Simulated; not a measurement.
Values are calculated unless marked as measured or tabulated.
All-electron atom: Po4+ in [Kr] 4d10 4f14 5s2 5p5 5d10 6s2 6p1 (not the ground configuration). Code: a radial shooting solver on a logarithmic mesh with Libxc functionals. Model: scalar-relativistic Kohn-Sham, BLYP, spin-polarised, spherical densities, finite nucleus; open shells are filled with parallel spins first (spin-orbit coupling, left out, can overturn this in heavy ions); Fermi nuclear charge, rms radius 5.5628 fm.

Unscreened Slater integrals over Kohn-Sham orbitals (eV). They are taken over the spin-up orbitals. Empty in this configuration: 7s.

integral     value
F0(6p,6p)   11.115
F2(6p,6p)   6.1481
F0(6p,6s)   12.001
G1(6p,6s)   7.6539
F0(6p,5d)   13.422
F2(6p,5d)   4.6372
G1(6p,5d)   1.6427
G3(6p,5d)   1.4908
F0(6p,5p)   13.809
F2(6p,5p)   3.7894
G0(6p,5p)  0.67745
G2(6p,5p)  0.93218
F0(6p,7s)   7.8180
G1(6p,7s)  0.98487
F0(6s,6s)   13.278
F0(6s,5d)   15.541
G2(6s,5d)   3.0934
F0(6s,5p)   16.127
G1(6s,5p)   1.3800
F0(6s,7s)   8.0818
G0(6s,7s)  0.50748
F0(5d,5d)   21.684
F2(5d,5d)   11.469
F4(5d,5d)   7.7358
F0(5d,5p)   23.795
F2(5d,5p)   12.255
G1(5d,5p)   15.085
G3(5d,5p)   9.4525
F0(5d,7s)   8.6086
G2(5d,7s)  0.52718
F0(5p,5p)   26.832
F2(5p,5p)   14.504
F0(5p,7s)   8.7640
G1(5p,7s)  0.31426
F0(7s,7s)   6.6453

Derived for the open shells (J is the average intra-shell exchange parameter used in DFT+U). 5p: J = F2/5 = 2.901 eV. 6p: J = F2/5 = 1.230 eV.

Run time: the calculation behind this took 0.31 s on one thread (processor not recorded).
